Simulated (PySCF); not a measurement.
PySCF input for Cl₄Se, SMILES Cl[Se+](Cl)(Cl)Cl, charge +1, multiplicity 2, PBE/def2-TZVP. Geometry optimised at B3LYP-D3(BJ)/def2-SVP.

```python
import numpy as np
from pyscf import gto, scf, dft, lo
from pyscf.data import radii
from pyscf.prop.polarizability import uks as pol

mol = gto.M(
    atom='''
    Se   -0.00000000    0.00000000   -0.16573784
    Cl   -0.00000003    2.11519822   -1.00904640
    Cl   -0.00000003   -2.11519820   -1.00904641
    Cl    1.68397748   -0.00000001    1.17478421
    Cl   -1.68397743   -0.00000001    1.17478428
    ''',
    basis='def2-TZVP',
    charge=1,
    spin=1,
    max_memory=1600,
    verbose=4,
)
mf = dft.UKS(mol, xc='pbe').density_fit(auxbasis='def2-universal-jkfit')
mf.grids.level = 3
mf.conv_tol = 1e-10
mf.max_cycle = 100
mf.kernel()
fine, coarse = mf.grids, dft.Grids(mol).set(level=1).build(with_non0tab=True)
for _ in range(3):  # follow internal instabilities
    mf.grids = coarse
    mo, _, stable, _ = mf.stability(return_status=True, nroots=4)
    mf.grids = fine
    if stable:
        break
    mf.kernel(mf.make_rdm1(mo, mf.mo_occ))
mf.analyze()

# [left out here: the lines that compute and print the populations, bond orders and multipoles]
```

It prints:

```
[...]
spin_pop of  3 Cl 3dxz     -0.00008
spin_pop of  3 Cl 3dx2-y2    0.00001
spin_pop of  3 Cl 4dxy     -0.00001
spin_pop of  3 Cl 4dyz     -0.00001
spin_pop of  3 Cl 4dz^2    -0.00001
spin_pop of  3 Cl 4dxz     -0.00000
spin_pop of  3 Cl 4dx2-y2   -0.00001
spin_pop of  3 Cl 4f-3      0.00001
spin_pop of  3 Cl 4f-2      0.00003
spin_pop of  3 Cl 4f-1      0.00001
spin_pop of  3 Cl 4f+0      0.00002
spin_pop of  3 Cl 4f+1      0.00004
spin_pop of  3 Cl 4f+2      0.00002
spin_pop of  3 Cl 4f+3      0.00001
spin_pop of  4 Cl 1s       -0.00000
spin_pop of  4 Cl 2s       -0.00000
spin_pop of  4 Cl 3s       -0.00072
spin_pop of  4 Cl 4s        0.00006
spin_pop of  4 Cl 5s       -0.00000
spin_pop of  4 Cl 2px       0.00000
spin_pop of  4 Cl 2py      -0.00000
spin_pop of  4 Cl 2pz       0.00000
spin_pop of  4 Cl 3px       0.02988
spin_pop of  4 Cl 3py      -0.00494
spin_pop of  4 Cl 3pz       0.05572
spin_pop of  4 Cl 4px       0.00014
spin_pop of  4 Cl 4py      -0.00003
spin_pop of  4 Cl 4pz       0.00012
spin_pop of  4 Cl 5px      -0.00000
spin_pop of  4 Cl 5py      -0.00000
spin_pop of  4 Cl 5pz      -0.00000
spin_pop of  4 Cl 6px       0.00000
spin_pop of  4 Cl 6py      -0.00001
spin_pop of  4 Cl 6pz       0.00000
spin_pop of  4 Cl 3dxy      0.00006
spin_pop of  4 Cl 3dyz      0.00005
spin_pop of  4 Cl 3dz^2     0.00006
spin_pop of  4 Cl 3dxz     -0.00008
spin_pop of  4 Cl 3dx2-y2    0.00001
spin_pop of  4 Cl 4dxy     -0.00001
spin_pop of  4 Cl 4dyz     -0.00001
spin_pop of  4 Cl 4dz^2    -0.00001
spin_pop of  4 Cl 4dxz     -0.00000
spin_pop of  4 Cl 4dx2-y2   -0.00001
spin_pop of  4 Cl 4f-3      0.00001
spin_pop of  4 Cl 4f-2      0.00003
spin_pop of  4 Cl 4f-1      0.00001
spin_pop of  4 Cl 4f+0      0.00002
spin_pop of  4 Cl 4f+1      0.00004
spin_pop of  4 Cl 4f+2      0.00002
spin_pop of  4 Cl 4f+3      0.00001
 ** Mulliken Spin Density (per atom)  **
spin density of  0 Se =      0.13657
spin density of  1 Cl =      0.35129
spin density of  2 Cl =      0.35129
spin density of  3 Cl =      0.08043
spin density of  4 Cl =      0.08043
 ** Mulliken pop alpha/beta on meta-lowdin orthogonal AOs **
 ** Mulliken pop       alpha | beta **
pop of  0 Se 1s        0.99998 | 0.99998
pop of  0 Se 2s        0.99980 | 0.99979
pop of  0 Se 3s        0.99934 | 0.99932
pop of  0 Se 4s        0.96409 | 0.82143
pop of  0 Se 5s        0.00170 | 0.00130
pop of  0 Se 6s        0.00076 | 0.00075
pop of  0 Se 2px       0.99999 | 0.99999
pop of  0 Se 2py       0.99999 | 0.99999
pop of  0 Se 2pz       0.99999 | 0.99999
pop of  0 Se 3px       0.99987 | 0.99987
pop of  0 Se 3py       0.99987 | 0.99987
pop of  0 Se 3pz       0.99987 | 0.99987
pop of  0 Se 4px       0.47131 | 0.47343
pop of  0 Se 4py       0.49474 | 0.52248
pop of  0 Se 4pz       0.53097 | 0.50836
pop of  0 Se 5px       0.00944 | 0.00946
pop of  0 Se 5py       0.00717 | 0.00759
pop of  0 Se 5pz       0.00852 | 0.00841
pop of  0 Se 6px       0.00062 | 0.00058
pop of  0 Se 6py       0.00030 | 0.00024
pop of  0 Se 6pz       0.00050 | 0.00046
pop of  0 Se 3dxy      0.99993 | 0.99993
pop of  0 Se 3dyz      0.99993 | 0.99993
pop of  0 Se 3dz^2     0.99993 | 0.99993
pop of  0 Se 3dxz      0.99991 | 0.99992
pop of  0 Se 3dx2-y2    0.99992 | 0.99992
pop of  0 Se 4dxy      0.01062 | 0.01070
pop of  0 Se 4dyz      0.00940 | 0.00970
pop of  0 Se 4dz^2     0.00988 | 0.00952
pop of  0 Se 4dxz      0.00779 | 0.00802
pop of  0 Se 4dx2-y2    0.01000 | 0.00930
pop of  0 Se 5dxy      0.00003 | 0.00003
pop of  0 Se 5dyz      0.00010 | 0.00009
pop of  0 Se 5dz^2     0.00007 | 0.00004
pop of  0 Se 5dxz      0.00031 | 0.00032
pop of  0 Se 5dx2-y2    0.00061 | 0.00051
pop of  0 Se 6dxy      0.00006 | 0.00006
pop of  0 Se 6dyz      0.00005 | 0.00006
pop of  0 Se 6dz^2     0.00005 | 0.00005
pop of  0 Se 6dxz      0.00003 | 0.00003
pop of  0 Se 6dx2-y2    0.00006 | 0.00006
pop of  0 Se 4f-3      0.00061 | 0.00061
pop of  0 Se 4f-2      0.00070 | 0.00069
pop of  0 Se 4f-1      0.00049 | 0.00049
pop of  0 Se 4f+0      0.00032 | 0.00036
pop of  0 Se 4f+1      0.00063 | 0.00063
pop of  0 Se 4f+2      0.00118 | 0.00079
pop of  0 Se 4f+3      0.00061 | 0.00060
pop of  1 Cl 1s        0.99999 | 0.99999
pop of  1 Cl 2s        0.99982 | 0.99982
pop of  1 Cl 3s        0.97869 | 0.97962
pop of  1 Cl 4s        0.00125 | 0.00107
pop of  1 Cl 5s        0.00010 | 0.00010
pop of  1 Cl 2px       0.99995 | 0.99995
pop of  1 Cl 2py       0.99994 | 0.99992
pop of  1 Cl 2pz       0.99995 | 0.99995
pop of  1 Cl 3px       0.95316 | 0.95447
pop of  1 Cl 3py       0.83207 | 0.47654
pop of  1 Cl 3pz       0.91161 | 0.91524
pop of  1 Cl 4px       0.00112 | 0.00100
pop of  1 Cl 4py       0.00261 | 0.00195
pop of  1 Cl 4pz       0.00128 | 0.00117
pop of  1 Cl 5px       0.00005 | 0.00005
pop of  1 Cl 5py       0.00026 | 0.00022
pop of  1 Cl 5pz       0.00007 | 0.00007
pop of  1 Cl 6px       0.00006 | 0.00006
pop of  1 Cl 6py       0.00009 | 0.00006
pop of  1 Cl 6pz       0.00006 | 0.00006
pop of  1 Cl 3dxy      0.00177 | 0.00167
pop of  1 Cl 3dyz      0.00272 | 0.00263
pop of  1 Cl 3dz^2     0.00122 | 0.00126
pop of  1 Cl 3dxz      0.00033 | 0.00035
pop of  1 Cl 3dx2-y2    0.00293 | 0.00301
pop of  1 Cl 4dxy      0.00028 | 0.00031
pop of  1 Cl 4dyz      0.00030 | 0.00031
pop of  1 Cl 4dz^2     0.00013 | 0.00014
pop of  1 Cl 4dxz      0.00005 | 0.00005
pop of  1 Cl 4dx2-y2    0.00018 | 0.00017
pop of  1 Cl 4f-3      0.00024 | 0.00013
pop of  1 Cl 4f-2      0.00006 | 0.00005
pop of  1 Cl 4f-1      0.00018 | 0.00012
pop of  1 Cl 4f+0      0.00010 | 0.00006
pop of  1 Cl 4f+1      0.00001 | 0.00000
pop of  1 Cl 4f+2      0.00024 | 0.00014
pop of  1 Cl 4f+3      0.00021 | 0.00009
pop of  2 Cl 1s        0.99999 | 0.99999
pop of  2 Cl 2s        0.99982 | 0.99982
pop of  2 Cl 3s        0.97869 | 0.97962
pop of  2 Cl 4s        0.00125 | 0.00107
pop of  2 Cl 5s        0.00010 | 0.00010
pop of  2 Cl 2px       0.99995 | 0.99995
pop of  2 Cl 2py       0.99994 | 0.99992
pop of  2 Cl 2pz       0.99995 | 0.99995
pop of  2 Cl 3px       0.95316 | 0.95447
pop of  2 Cl 3py       0.83208 | 0.47654
pop of  2 Cl 3pz       0.91161 | 0.91524
pop of  2 Cl 4px       0.00112 | 0.00100
pop of  2 Cl 4py       0.00261 | 0.00195
pop of  2 Cl 4pz       0.00128 | 0.00117
pop of  2 Cl 5px       0.00005 | 0.00005
pop of  2 Cl 5py       0.00026 | 0.00022
pop of  2 Cl 5pz       0.00007 | 0.00007
pop of  2 Cl 6px       0.00006 | 0.00006
pop of  2 Cl 6py       0.00009 | 0.00006
pop of  2 Cl 6pz       0.00006 | 0.00006
pop of  2 Cl 3dxy      0.00177 | 0.00167
pop of  2 Cl 3dyz      0.00272 | 0.00263
pop of  2 Cl 3dz^2     0.00122 | 0.00126
pop of  2 Cl 3dxz      0.00033 | 0.00035
pop of  2 Cl 3dx2-y2    0.00293 | 0.00301
pop of  2 Cl 4dxy      0.00028 | 0.00031
pop of  2 Cl 4dyz      0.00030 | 0.00031
pop of  2 Cl 4dz^2     0.00013 | 0.00014
pop of  2 Cl 4dxz      0.00005 | 0.00005
pop of  2 Cl 4dx2-y2    0.00018 | 0.00017
pop of  2 Cl 4f-3      0.00024 | 0.00013
pop of  2 Cl 4f-2      0.00006 | 0.00005
pop of  2 Cl 4f-1      0.00018 | 0.00012
pop of  2 Cl 4f+0      0.00010 | 0.00006
pop of  2 Cl 4f+1      0.00001 | 0.00000
pop of  2 Cl 4f+2      0.00024 | 0.00014
pop of  2 Cl 4f+3      0.00021 | 0.00009
pop of  3 Cl 1s        0.99999 | 0.99999
pop of  3 Cl 2s        0.99982 | 0.99982
pop of  3 Cl 3s        0.96807 | 0.96879
pop of  3 Cl 4s        0.00106 | 0.00099
pop of  3 Cl 5s        0.00010 | 0.00010
pop of  3 Cl 2px       0.99994 | 0.99993
pop of  3 Cl 2py       0.99995 | 0.99995
pop of  3 Cl 2pz       0.99994 | 0.99994
pop of  3 Cl 3px       0.75274 | 0.72285
pop of  3 Cl 3py       0.95103 | 0.95597
pop of  3 Cl 3pz       0.84104 | 0.78531
pop of  3 Cl 4px       0.00261 | 0.00247
pop of  3 Cl 4py       0.00158 | 0.00160
pop of  3 Cl 4pz       0.00221 | 0.00209
pop of  3 Cl 5px       0.00017 | 0.00018
pop of  3 Cl 5py       0.00005 | 0.00005
pop of  3 Cl 5pz       0.00013 | 0.00014
pop of  3 Cl 6px       0.00009 | 0.00009
pop of  3 Cl 6py       0.00007 | 0.00008
pop of  3 Cl 6pz       0.00009 | 0.00009
pop of  3 Cl 3dxy      0.00186 | 0.00180
pop of  3 Cl 3dyz      0.00119 | 0.00114
pop of  3 Cl 3dz^2     0.00221 | 0.00215
pop of  3 Cl 3dxz      0.00489 | 0.00497
pop of  3 Cl 3dx2-y2    0.00275 | 0.00274
pop of  3 Cl 4dxy      0.00025 | 0.00026
pop of  3 Cl 4dyz      0.00016 | 0.00017
pop of  3 Cl 4dz^2     0.00026 | 0.00027
pop of  3 Cl 4dxz      0.00021 | 0.00022
pop of  3 Cl 4dx2-y2    0.00019 | 0.00019
pop of  3 Cl 4f-3      0.00012 | 0.00011
pop of  3 Cl 4f-2      0.00019 | 0.00016
pop of  3 Cl 4f-1      0.00003 | 0.00002
pop of  3 Cl 4f+0      0.00014 | 0.00012
pop of  3 Cl 4f+1      0.00033 | 0.00029
pop of  3 Cl 4f+2      0.00034 | 0.00031
pop of  3 Cl 4f+3      0.00014 | 0.00014
pop of  4 Cl 1s        0.99999 | 0.99999
pop of  4 Cl 2s        0.99982 | 0.99982
pop of  4 Cl 3s        0.96807 | 0.96879
pop of  4 Cl 4s        0.00106 | 0.00099
pop of  4 Cl 5s        0.00010 | 0.00010
pop of  4 Cl 2px       0.99994 | 0.99993
pop of  4 Cl 2py       0.99995 | 0.99995
pop of  4 Cl 2pz       0.99994 | 0.99994
pop of  4 Cl 3px       0.75274 | 0.72285
pop of  4 Cl 3py       0.95103 | 0.95597
pop of  4 Cl 3pz       0.84104 | 0.78531
pop of  4 Cl 4px       0.00261 | 0.00247
pop of  4 Cl 4py       0.00158 | 0.00160
pop of  4 Cl 4pz       0.00221 | 0.00209
pop of  4 Cl 5px       0.00017 | 0.00018
pop of  4 Cl 5py       0.00005 | 0.00005
pop of  4 Cl 5pz       0.00013 | 0.00014
pop of  4 Cl 6px       0.00009 | 0.00009
pop of  4 Cl 6py       0.00007 | 0.00008
pop of  4 Cl 6pz       0.00009 | 0.00009
pop of  4 Cl 3dxy      0.00186 | 0.00180
pop of  4 Cl 3dyz      0.00119 | 0.00114
pop of  4 Cl 3dz^2     0.00221 | 0.00215
pop of  4 Cl 3dxz      0.00489 | 0.00497
pop of  4 Cl 3dx2-y2    0.00275 | 0.00274
pop of  4 Cl 4dxy      0.00025 | 0.00026
pop of  4 Cl 4dyz      0.00016 | 0.00017
pop of  4 Cl 4dz^2     0.00026 | 0.00027
pop of  4 Cl 4dxz      0.00021 | 0.00022
pop of  4 Cl 4dx2-y2    0.00019 | 0.00019
pop of  4 Cl 4f-3      0.00012 | 0.00011
pop of  4 Cl 4f-2      0.00019 | 0.00016
pop of  4 Cl 4f-1      0.00003 | 0.00002
pop of  4 Cl 4f+0      0.00014 | 0.00012
pop of  4 Cl 4f+1      0.00033 | 0.00029
pop of  4 Cl 4f+2      0.00034 | 0.00031
pop of  4 Cl 4f+3      0.00014 | 0.00014
In total            51.00000 | 50.00000
 [note: PySCF takes these on meta-Lowdin orbitals]
 ** Mulliken atomic charges   ( Nelec_alpha | Nelec_beta ) **
charge of  0Se =      1.05254  (    16.54201     16.40545 )
charge of  1Cl =     -0.03487  (     8.69308      8.34179 )
charge of  2Cl =     -0.03487  (     8.69308      8.34179 )
charge of  3Cl =      0.00860  (     8.53592      8.45549 )
charge of  4Cl =      0.00860  (     8.53592      8.45549 )

WARN: System has nonzero charge 1; the dipole moment is origin-dependent.
Location of origin: [0. 0. 0.]

Dipole moment(X, Y, Z, Debye): -0.00000,  0.00002,  0.43625
Mulliken charges [0.6942 0.0511 0.0511 0.1018 0.1018] spin [0.0838 0.3649 0.3649 0.0933 0.0933]
lowdin charges [0.0691 0.1908 0.1908 0.2746 0.2746] spin [0.1557 0.3372 0.3372 0.085  0.085 ]
meta_lowdin charges [ 1.0525 -0.0349 -0.0349  0.0086  0.0086] spin [0.1366 0.3513 0.3513 0.0804 0.0804]
bond order Se1-Cl2: Mayer 0.978, Wiberg (Lowdin) 1.471
bond order Se1-Cl3: Mayer 0.978, Wiberg (Lowdin) 1.471
bond order Cl2-Cl3: Mayer 0.169, Wiberg (Lowdin) 0.167
bond order Se1-Cl4: Mayer 1.180, Wiberg (Lowdin) 1.698
bond order Cl2-Cl4: Mayer 0.095, Wiberg (Lowdin) 0.123
bond order Cl3-Cl4: Mayer 0.095, Wiberg (Lowdin) 0.123
bond order Se1-Cl5: Mayer 1.180, Wiberg (Lowdin) 1.698
bond order Cl2-Cl5: Mayer 0.095, Wiberg (Lowdin) 0.123
bond order Cl3-Cl5: Mayer 0.095, Wiberg (Lowdin) 0.123
bond order Cl4-Cl5: Mayer 0.097, Wiberg (Lowdin) 0.132
dipole / D [-0.      0.      0.4362] traceless quadrupole (Buckingham) / D A [[ 0.2163 -0.     -0.    ]
 [-0.      2.2639 -0.    ]
 [-0.     -0.     -2.4802]]
ESP charges [0.0036 0.2486 0.2486 0.2496 0.2496]
Isotropic polarizability 89.9650597359
Polarizability anisotropy 34.1460035607
```

The run converged.
